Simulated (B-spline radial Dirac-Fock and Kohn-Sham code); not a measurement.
## Compton profile of Bh⁸¹⁺

System: bohrium as Bh⁸¹⁺, configuration [Ar] 3d8 (predicted ground configuration).

Calculated with a radial atomic solver, using the impulse approximation on Dirac-Fock densities. pz is in atomic units of momentum; subshell profiles are per electron, for a selection of subshells; open shells are spread over both j values by their weights.

```tsv
pz	J total	J 2p3/2	J 3p1/2	J 3p3/2	J 3d5/2
0	0.5382	0.0127	0.0257	0.0297	0.0199
1.2	0.5368	0.0127	0.0257	0.0297	0.0199
1.4	0.5363	0.0127	0.0257	0.0297	0.0199
1.6	0.5358	0.0127	0.0257	0.0297	0.0199
1.8	0.5351	0.0127	0.0257	0.0297	0.0199
2	0.5344	0.0127	0.0257	0.0297	0.0199
2.5	0.5323	0.0127	0.0257	0.0296	0.0199
3	0.5296	0.0127	0.0256	0.0296	0.0199
4	0.5229	0.0127	0.0256	0.0294	0.0199
5	0.5141	0.0127	0.0254	0.0291	0.0199
7	0.4906	0.0126	0.0247	0.0277	0.0198
10	0.4419	0.0125	0.0223	0.0236	0.0194
15	0.3408	0.0120	0.0156	0.0137	0.0171
20	0.2458	0.0111	0.00848	0.00587	0.0130
30	0.1260	0.00812	0.00176	0.00155	0.00520
40	0.06949	0.00512	0.000948	0.00144	0.00166
60	0.02586	0.00165	0.000758	0.000659	0.000171
100	0.006968	0.000176	0.000188	7.08e-05	4.29e-06
```

J(0) = 0.5382. The 3p3/2 subshell gives the largest part, 22 %.

Mean momentum ⟨p⟩ by subshell (a.u.): 1s1/2 156, 2s1/2 55.1, 2p1/2 70.3, 2p3/2 49.8, 3s1/2 27.1, 3p1/2 32.0, 3p3/2 26.1, 3d3/2 31.0, 3d5/2 29.5.
